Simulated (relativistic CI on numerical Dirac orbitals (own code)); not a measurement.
# Electric-dipole transitions in Ra6+

Calculated at this level of theory: Dirac-Coulomb-Breit CI, KLI orbitals optimised for each configuration, model QED, unscaled Slater integrals (own radial code, finite nucleus).

CI space (outside the closed core [Xe] 4f14): 5d10 6s2 6p2, 5d10 6s 6p3, 5d10 6s2 6p 6d, 5d10 6p4, 5d10 6s2 6p 5f, 5d10 6s 6p2 6d, 5d10 6s2 6p 6f, 5d10 6s2 6p 7s, 5d10 6s2 5f 6d, 5d10 6s2 6p 6g, 5d10 6s2 6p 7p, 5d10 6s 6p2 6f, 5d10 6s 6p2 5f, 5d10 6s 6p 5f2, 5d10 6s2 6p 7d, 5d10 6p3 5f, 5d10 6s2 6p 8s, 5d10 6s 6p2 6g, 5d9 6s2 6p2 5f, 5d10 6s2 5f 7s, 5d10 6s 6p 6d2, 5d10 6s 6p2 7s, 5d10 6s2 6p 8p, 5d10 6s2 5f 5g, 5d10 6s2 6p 5g, 5d10 6p3 6d, 5d10 6p3 7s, 5d10 6s2 5f2, 5d10 6s 5f2 6d, 5d10 6s2 6d2, 5d10 6s 6d3, 5d10 6p2 5f2, 5d10 6p 5f2 6d, 5d10 6p 5f3, 5d10 6p 5f2 6f, 5d10 6p 5f2 7s, 5d10 6p2 6d2, 5d10 6p 6d3, 5d10 6p 5f 6d2, 5d10 6p 6d2 6f, 5d10 6p 6d2 7s, 5d10 6s2 6f2, 5d10 6s 6d 6f2, 5d10 6s2 5g2, 5d10 6s 5g2 6d, 5d10 6s 6p 5f 6d, 5d10 6s 5f 6d2, 5d10 6s 5f 6d 6f, 5d10 6s 5f 6d 7s, 5d10 6s2 5f 6f, 5d10 6s 6p 5f 7s, 5d10 6s 5f2 7s, 5d10 6p 5f 6d 7s, 5d10 6s 5f 6f 7s, 5d10 6s 5f 7s2. Double excitations out of closed p, d and f shells are left out; levels of such configurations are missing from the list, as are those of other unlisted configurations, and high levels can miss mixing partners. These lack a partner that the ground configuration has and come out too high: 5d9 6s2 6p2 5f, 5d10 6s 6p2 6f, 5d10 6s 6p2 6g, 5d10 6s 6p2 7s, 5d10 6s2 6p 6g.

```csv
λ vac (nm),Lower,Upper,A (s⁻¹),E lower (cm⁻¹),E upper (cm⁻¹)
37.939,5d10 6s2 6p 5f 3F_4 [22],5d10 6s2 6p 5g 3G°_5 [284],3.43e+10,258371,521951
37.978,5d10 6s 6p3 3D°_1 [7],5d10 6s 6p2 6d 3F_2 [167],2.70e+10,190166,453475
37.986,5d10 6s2 6p 5f 3G_3 [8],5d10 6s2 6p 5g 3H°_4 [182],3.80e+10,197651,460907
38.064,5d10 6s2 6p 5f 3G_4 [10],5d10 6s 6p2 5f 3G°_5 [200],2.32e+10,206869,469582
38.119,5d10 6s2 6p 5f 3G_5 [23],5d10 6s2 6p 5g 3H°_6 [289],3.31e+10,260683,523016
38.889,5d10 6s2 6p 5f 1G_4 [28],5d10 6s2 6p 5g 1H°_5 [309],2.59e+10,272964,530107
38.899,5d10 6s2 6p 5f 3D_3 [9],5d10 6s2 6p 5g 3F°_4 [183],3.32e+10,204524,461597
39.165,5d10 6s2 6p 5f 3F_2 [11],5d10 6s2 5f 6d 3D°_3 [186],2.43e+10,207742,463071
39.535,5d10 6s2 6p 5f 3G_4 [10],5d10 6s2 5f 6d 3G°_5 [180],1.96e+10,206869,459807
39.928,5d10 6s 6p3 3D°_3 [14],5d10 6s 6p2 6d 3F_4 [214],1.82e+10,225445,475898
40.050,5d10 6s 6p3 3D°_1 [7],5d10 6s 6p2 6d 3D_1 [151],3.57e+10,190166,439852
40.052,5d10 6s 6p3 5S°_2 [6],5d10 6s 6p2 6d 5P_1 [119],3.79e+10,167193,416870
40.215,5d10 6s2 6p 5f 3D_3 [9],5d10 6s2 5f 6d 3P°_2 [166],4.08e+10,204524,453190
40.315,5d10 6s 6p3 5S°_2 [6],5d10 6s 6p2 6d 5P_2 [116],3.02e+10,167193,415241
40.621,5d10 6s2 6p 5f 3D_3 [9],5d10 6s2 5f 6d 3F°_3 [165],2.30e+10,204524,450703
40.686,5d10 6s2 6p2 3P_1 [2],5d10 6s2 6p 6d 3P°_1 [36],2.96e+10,51149,296933
40.848,5d10 6s2 6p 5f 3G_3 [8],5d10 6s2 5f 6d 3G°_3 [157],2.24e+10,197651,442463
40.910,5d10 6s2 6p 6d 3D°_1 [15],5d10 6s2 6d2 3F_2 [224],5.03e+10,241005,485442
40.997,5d10 6s2 6p2 3P_1 [2],5d10 6s2 6p 6d 3D°_2 [34],1.35e+10,51149,295067
41.346,5d10 6s 6p3 3D°_3 [14],5d10 6s 6p2 6d 3D_3 [195],2.86e+10,225445,467304
41.493,5d10 6s2 6p2 3P_0 [1],5d10 6s2 6p 6d 3D°_1 [15],3.41e+10,0,241005
41.562,5d10 6s2 6p 5f 3G_3 [8],5d10 6s2 5f 6d 3H°_4 [149],1.25e+10,197651,438256
42.027,5d10 6s2 6p2 1D_2 [3],5d10 6s2 6p 6d 3D°_3 [35],2.82e+10,58033,295974
42.076,5d10 6s2 6p 5f 3F_2 [11],5d10 6s2 5f 6d 3F°_2 [162],3.05e+10,207742,445405
42.170,5d10 6s2 6p 5f 3G_4 [10],5d10 6s2 5f 6d 3G°_4 [160],2.47e+10,206869,444005
42.188,5d10 6s2 6p2 1D_2 [3],5d10 6s2 6p 6d 3D°_2 [34],2.51e+10,58033,295067
42.912,5d10 6s2 6p 5f 3G_5 [23],5d10 6s2 6p 7d 3F°_4 [239],2.30e+10,260683,493716
44.689,5d10 6s2 6p 6d 3D°_2 [34],5d10 6s 6p2 6d 3F_3 [271],3.54e+10,295067,518834
46.482,5d10 6s2 6p 6d 3F°_4 [33],5d10 6s 6p2 6d 3F_4 [252],4.02e+10,290497,505633
46.985,5d10 6s 6p3 3P°_2 [42],5d10 6s 6p2 6d 1F_3 [316],3.66e+10,318498,531332
47.242,5d10 6s2 6p 6d 3F°_2 [13],5d10 6s 6p2 6d 3F_3 [142],2.28e+10,220835,432512
47.345,5d10 6s2 6p 6d 3D°_3 [35],5d10 6s2 6d2 3F_4 [254],6.09e+10,295974,507190
47.681,5d10 6s2 6p 5f 3G_4 [10],5d10 6s 6p2 5f 3F°_3 [118],1.68e+10,206869,416595
48.160,5d10 6s2 6p 6d 1F°_3 [39],5d10 6s2 6d2 1G_4 [281],5.35e+10,314039,521682
49.091,5d10 6s2 6p2 3P_2 [4],5d10 6s 6p3 3P°_2 [42],2.54e+10,114796,318498
50.058,5d10 6s2 6p2 1D_2 [3],5d10 6s 6p3 1D°_2 [21],1.35e+10,58033,257800
50.133,5d10 6s2 6p 5f 3F_4 [22],5d10 6s2 5f 6d 3G°_5 [174],1.63e+10,258371,457842
50.190,5d10 6s2 6p2 3P_2 [4],5d10 6s2 6p 6d 1F°_3 [39],2.54e+10,114796,314039
50.306,5d10 6s 6p3 1D°_2 [21],5d10 6s 6p2 6d 3F_3 [170],2.21e+10,257800,456584
50.334,5d10 6s2 6p 5f 3G_5 [23],5d10 6s2 5f 6d 3H°_6 [178],2.01e+10,260683,459357
50.868,5d10 6s2 6p 6d 3P°_2 [17],5d10 6s 6p2 6d 3G_3 [153],2.30e+10,244379,440965
50.984,5d10 6s2 6p 6d 3F°_3 [18],5d10 6s 6p2 6d 3G_4 [152],2.25e+10,244544,440684
51.752,5d10 6s2 6p2 3P_1 [2],5d10 6s2 6p 6d 3P°_2 [17],1.35e+10,51149,244379
52.217,5d10 6s2 6p 6d 3F°_4 [33],5d10 6s2 6p 6f 3G_5 [221],2.80e+10,290497,482006
53.616,5d10 6s2 6p2 1D_2 [3],5d10 6s2 6p 6d 3F°_3 [18],9.81e+09,58033,244544
```

Terms are leading LS components. Brackets give the number of a level in order of energy, since labels repeat. The list gives strong lines, with weight on those to low levels, without lines whose two gauges differ by over a factor of 2.5, among the lowest 400 of 6434 levels, so that lines to higher ones, which can be the strongest, are missing. Levels whose partners in the same complex of configurations lie outside the list can be far off, and so can their lines. Rates are taken at the computed energies, electric ones in the length gauge.

At this charge configurations can still be misplaced by up to about 7 % of their energy. Levels and lines within the n = 5 or 6 shells can be off by up to 10 % or somewhat more, and those that change n by about 2 %, since core polarisation is missing. Levels that differ in their count of f electrons can be misplaced by several ten thousand cm⁻¹, since the correlation energy of f electrons is missing or only estimated; rates across such gaps can be off by orders of magnitude.

Task: From the table, what is the radiative lifetime of 5d10 6s2 6p 6d 3D°_2?

Result: The listed rates from this level add up to about 3.86e+10 s⁻¹, 100 % of its decay; with all channels τ = 2.59e-11 s.

LS names give the leading component of a level, which can be under half, so a name can repeat, a term be missing and a line seem to break the LS rules.

Run time: the run behind this took 19 s of wall time on one thread of AMD EPYC 7R43 (Zen 3). The host was shared with other jobs, which can slow a run.
